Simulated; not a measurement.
Molecule: CH3N, charge 0, multiplicity 1. SMILES: N=C
Geometry: optimised at B3LYP-D3(BJ)/def2-TZVP.

Property: vertical ionisation energy (to the doublet state of charge +1; each state is the SCF solution reached for its spin; the UHF <S^2> is 0.88 for the doublet (pure: 0.75)), in eV. Correlated levels leave the core frozen; radicals and triplets are spin-unrestricted; no spin-orbit term is included. Non-relativistic. CBS(X,Y): correlation extrapolated as X^-3; Hartree-Fock from the larger set. [CCSD(T)-MP2]/basis is that difference in the basis named.

```json
[
 {"level": "HF/aug-cc-pVDZ", "program": "unnamed code", "vertical ionisation energy (eV)": "___"},
 {"level": "HF/def2-SVPD", "program": "unnamed code", "vertical ionisation energy (eV)": "___"},
 {"level": "HF/aug-cc-pVTZ", "program": "unnamed code", "vertical ionisation energy (eV)": "9.29"},
 {"level": "HF/def2-TZVPPD", "program": "unnamed code", "vertical ionisation energy (eV)": "9.29"},
 {"level": "SVWN5/def2-TZVPD", "program": "unnamed code", "vertical ionisation energy (eV)": "___"},
 {"level": "r2SCAN/def2-TZVPD", "program": "unnamed code", "vertical ionisation energy (eV)": "10.43"},
 {"level": "B3LYP/def2-TZVPD", "program": "unnamed code", "vertical ionisation energy (eV)": "10.64"},
 {"level": "wB97M-V/def2-TZVPD", "program": "unnamed code", "vertical ionisation energy (eV)": "10.64"},
 {"level": "MP2/def2-QZVPPD", "program": "unnamed code", "vertical ionisation energy (eV)": "___"},
 {"level": "RI-MP2/CBS(aug-cc-pVTZ,aug-cc-pVQZ)", "program": "unnamed code", "vertical ionisation energy (eV)": "11.14"},
 {"level": "SCS-MP2/aug-cc-pVDZ", "program": "unnamed code", "vertical ionisation energy (eV)": "10.85"},
 {"level": "SCS-MP2/def2-SVPD", "program": "unnamed code", "vertical ionisation energy (eV)": "10.81"},
 {"level": "SCS-MP2/def2-TZVPPD", "program": "unnamed code", "vertical ionisation energy (eV)": "11.00"},
 {"level": "CCSD/aug-cc-pVDZ", "program": "unnamed code", "vertical ionisation energy (eV)": "10.47"},
 {"level": "CCSD/aug-cc-pVTZ", "program": "unnamed code", "vertical ionisation energy (eV)": "10.59"},
 {"level": "CCSD/def2-TZVPPD", "program": "unnamed code", "vertical ionisation energy (eV)": "___"},
 {"level": "CCSD(T)/def2-TZVPPD", "program": "unnamed code", "vertical ionisation energy (eV)": "10.64"},
 {"level": "CCSD(T)/def2-QZVPPD", "program": "unnamed code", "vertical ionisation energy (eV)": "10.69"},
 {"level": "RI-MP2/CBS(aug-cc-pVTZ,aug-cc-pVQZ)+[CCSD(T)-MP2]/aug-cc-pVDZ", "program": "unnamed code", "vertical ionisation energy (eV)": "10.79"},
 {"level": "RI-MP2/CBS(def2-TZVPPD,def2-QZVPPD)+[CCSD(T)-MP2]/def2-TZVPPD", "program": "unnamed code", "vertical ionisation energy (eV)": "10.76"},
 {"level": "CCSD(T)/CBS(def2-TZVPPD,def2-QZVPPD)", "program": "unnamed code", "vertical ionisation energy (eV)": "10.73"}
]
```

Problem. Some entries are withheld; supply them.

Solution. 
- HF/aug-cc-pVDZ, vertical ionisation energy (eV): 9.31
- HF/def2-SVPD, vertical ionisation energy (eV): 9.30
- SVWN5/def2-TZVPD, vertical ionisation energy (eV): 10.62
- MP2/def2-QZVPPD, vertical ionisation energy (eV): 11.07
- CCSD/def2-TZVPPD, vertical ionisation energy (eV): 10.57
